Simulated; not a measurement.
Results of a calculation; reference values are marked as such.
All-electron atom: Md XX in [Hg] 5f2. Code: a radial shooting solver on a logarithmic mesh with Libxc functionals. Model: scalar-relativistic Kohn-Sham, SCAN, spin-polarised, spherical densities, finite nucleus; open shells are filled with parallel spins first (spin-orbit coupling, left out, can overturn this in heavy ions); meta-GGA in the generalised Kohn-Sham scheme; Fermi nuclear charge, rms radius 5.89 fm (estimated from 0.836 A^(1/3) + 0.57 fm).

X-ray form factor f0, the Fourier transform of the density (f0(0) = 82):

sin(theta)/lambda (1/angstrom)  f0 (electrons)
0.05                                    81.710
0.1                                     80.852
0.15                                    79.467
0.2                                     77.615
0.25                                    75.374
0.3                                     72.831
0.4                                     67.198
0.5                                     61.375
0.6                                     55.844
0.8                                     46.544
1                                       39.625
1.25                                    33.223
1.5                                     28.189
2                                       20.576

Cost: the calculation behind this took 0.31 s of wall time on one thread (processor not recorded).
